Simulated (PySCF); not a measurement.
This PySCF input asks for the NMR shieldings of SMILES C=C[B@-](C)([PH3+])Cl, C$_{3}$H$_{9}$BClP; the geometry comes from GFN2-xTB.

```python
import basis_set_exchange as bse
import numpy as np
from pyscf import gto, dft
from pyscf.prop import nmr

atoms = """
C    -1.531388    1.722124    0.190177
C    -0.278618    1.396274   -0.094112
B     0.415644    0.012270    0.270081
C     1.968820   -0.163512   -0.108026
P    -0.669202   -1.513816   -0.362437
Cl    0.009312   -0.566788    2.021857
H    -2.187671    1.035932    0.707874
H    -1.959355    2.681931   -0.053285
H     0.328404    2.139697   -0.599201
H     2.369634   -1.132564    0.187876
H     2.578159    0.594788    0.379347
H     2.127850   -0.056004   -1.180699
H    -0.971603   -1.944979   -1.662296
H    -1.951520   -1.478217    0.128127
H    -0.252877   -2.719147    0.152806
"""
names = dict.fromkeys(["C", "B", "P", "Cl", "H"], "pcSseg-1")
basis = {el: gto.basis.parse(bse.get_basis(n, elements=[el], fmt="nwchem")) for el, n in names.items()}
mol = gto.M(atom=atoms, basis=basis, charge=0, verbose=0)
mf = dft.RKS(mol, xc="PBE0")
mf.grids.level = 2
mf.grids.alignment = dft.numint.BLKSIZE   # the property module wants whole blocks of grid points
mf.conv_tol = 1e-9
mf.kernel()

calc = nmr.RKS(mf)   # GIAO
C = mf.mo_coeff
Co = C[:, mf.mo_occ > 0]
resp = mf.gen_response(singlet=True, hermi=2)
def vind(x):   # induced exchange potential for any number of trial vectors
    d = np.einsum("pi,xij,qj->xpq", C, 2 * x.reshape(-1, C.shape[1], Co.shape[1]), Co, optimize=True)
    return np.einsum("xpq,pi,qj->xij", resp(d - d.transpose(0, 2, 1)), C, Co, optimize=True).ravel()
mo1, _ = nmr.rhf.solve_mo1(calc, with_cphf=vind)
sigma = calc.kernel(mo1)
for i, s in enumerate(sigma):   # ppm
    w = np.linalg.eigvalsh((s + s.T) / 2)
    print("%2d %-2s iso %8.1f  s11 %8.1f  s22 %8.1f  s33 %8.1f" % (i, mol.atom_pure_symbol(i), w.mean(), *w))
```

Task: What are the results?

Result: 
```
 0 C  iso     49.2  s11    -77.7  s22     60.1  s33    165.4
 1 C  iso     36.5  s11    -89.8  s22     32.5  s33    166.7
 2 B  iso    112.5  s11     92.3  s22    114.8  s33    130.6
 3 C  iso    178.4  s11    166.1  s22    181.2  s33    187.9
 4 P  iso    491.6  s11    449.0  s22    473.0  s33    552.7
 5 Cl iso    829.1  s11    706.4  s22    822.4  s33    958.4
 6 H  iso     25.7  s11     21.2  s22     24.6  s33     31.2
 7 H  iso     25.5  s11     22.6  s22     24.8  s33     29.2
 8 H  iso     25.1  s11     22.5  s22     24.3  s33     28.5
 9 H  iso     31.5  s11     27.1  s22     30.3  s33     37.2
10 H  iso     30.9  s11     27.4  s22     27.8  s33     37.5
11 H  iso     31.4  s11     27.6  s22     28.4  s33     38.2
12 H  iso     27.5  s11     22.5  s22     23.1  s33     36.9
13 H  iso     28.0  s11     24.2  s22     26.3  s33     33.5
14 H  iso     28.0  s11     23.8  s22     26.1  s33     34.1
```

These numbers come from an equivalent density-fitted implementation of the same equations, which agrees with the script to about 0.01 ppm for H and up to a few tenths of a ppm for heavy atoms, so last digits may differ.

Size and cost of the density-fitted run: 161 basis functions, 24 s wall time on 1 thread of an Arm Neoverse V2, shared host; peak memory 0.74 GiB.
